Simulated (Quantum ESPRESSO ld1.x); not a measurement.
All-electron atom: Np37+ in [Kr] 4d10 4f10 (the NIST ground configuration). Calculated with ld1.x of Quantum ESPRESSO 7.5: Dirac Kohn-Sham, LDA (Slater exchange, Perdew-Zunger correlation), spin-unpolarised, spherical densities, point nucleus; open shells are shared between the two j in proportion to 2j + 1.

Radial electron density D(r) = 4 pi r^2 rho(r):

r (bohr),D(r) (e/bohr)
0.00126,32.92
0.001602,43.92
0.002036,57.58
0.002589,73.85
0.003317,92.76
0.004217,111.6
0.005361,128.6
0.006815,140.6
0.008733,144.9
0.0111,140.5
0.01411,131.5
0.01794,126.4
0.02281,134.3
0.02923,156.6
0.03716,176.8
0.04724,176.0
0.06005,155.3
0.07695,145.3
0.09782,163.1
0.1244,170.4
0.1581,134.7
0.201,100.7
0.2575,108.0
0.3274,105.1
0.4162,61.82
0.5291,19.56
0.678,2.814
0.8619,0.1824
1.096,0.004217

D(r) has 4 maxima, at r = 0.00859, 0.0416, 0.116, 0.288 bohr, and minima at 0.0178, 0.0739, 0.213 bohr, inside which lie 2.07, 10.97, 30.37 electrons.

The calculation behind this took 1.2 s of wall time on one thread (processor not recorded).
